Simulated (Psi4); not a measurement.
C4H10AlO (SMILES [CH3][Al][O]C(C)C), doublet, geometry from GFN2-xTB (such geometries of metal compounds can be far from the true shape) (the spin is typed, not shown lowest). Base run: R2SCAN/6-31G** (Psi4 1.11).

The Psi4 input:
```
memory 2 GB

molecule mol {
0 2
Al    0.572585    0.440467    1.395937
C    -0.297541    1.307883    3.030502
H    -1.124978    0.716472    3.431617
H    -0.684547    2.309104    2.823049
H     0.451682    1.402498    3.820996
O     0.024969    0.041128   -0.115768
C    -0.433360   -0.320032   -1.390721
C    -0.733192   -1.816578   -1.426518
C     0.610888    0.057131   -2.438776
H    -1.360187    0.238415   -1.586435
H     0.176753   -2.375996   -1.219961
H    -1.116325   -2.102956   -2.402746
H    -1.471788   -2.063609   -0.667273
H     0.814758    1.124368   -2.389577
H     1.535303   -0.481811   -2.242336
H     0.255200   -0.192001   -3.435292
}

set {
  basis 6-31g**
  reference uks
}

energy('r2scan')
print_variables()
```

Each row names what was changed in the base input (with any setting that the change needs).

```json
[
 {"change": "base", "ΔE vs base (kcal/mol)": "0.000", "<S^2>": "0.755", "SCF cycles": "11", "dipole (D)": "1.27"},
 {"change": "charge = 2; multiplicity = 2", "ΔE vs base (kcal/mol)": "486.6", "<S^2>": "0.754", "SCF cycles": "18", "dipole (D)": "-"},
 {"change": "charge = 0; multiplicity = 6", "ΔE vs base (kcal/mol)": "[?]", "<S^2>": "[?]", "SCF cycles": "25", "dipole (D)": "[?]"},
 {"change": "charge = 1; multiplicity = 3", "ΔE vs base (kcal/mol)": "218.0", "<S^2>": "2.009", "SCF cycles": "17", "dipole (D)": "-"},
 {"change": "charge = -1; multiplicity = 1", "ΔE vs base (kcal/mol)": "7.98", "<S^2>": "0.000", "SCF cycles": "10", "dipole (D)": "-"},
 {"change": "charge = 1; multiplicity = 1", "ΔE vs base (kcal/mol)": "153.6", "<S^2>": "0.000", "SCF cycles": "11", "dipole (D)": "-"},
 {"change": "charge = 0; multiplicity = 4", "ΔE vs base (kcal/mol)": "[?]", "<S^2>": "[?]", "SCF cycles": "18", "dipole (D)": "[?]"}
]
```

### Question
What belongs in the gaps?

### Answer

- charge = 0; multiplicity = 6, ΔE vs base (kcal/mol): 274.0
- charge = 0; multiplicity = 6, <S^2>: 8.758
- charge = 0; multiplicity = 6, dipole (D): 3.71
- charge = 0; multiplicity = 4, ΔE vs base (kcal/mol): 122.2
- charge = 0; multiplicity = 4, <S^2>: 3.757
- charge = 0; multiplicity = 4, dipole (D): 3.70

Open shells are given as the SCF converged; they aren't shown to be the lowest states, and a large step between rows can be another state.

All states are at the same geometry, so the differences are vertical. Another spin state of an ion may lie lower. Anions depend strongly on diffuse functions, and one that lies above the neutral species isn't bound at this level. A row whose <S^2> is well above S(S+1) is a mixture of spin states.
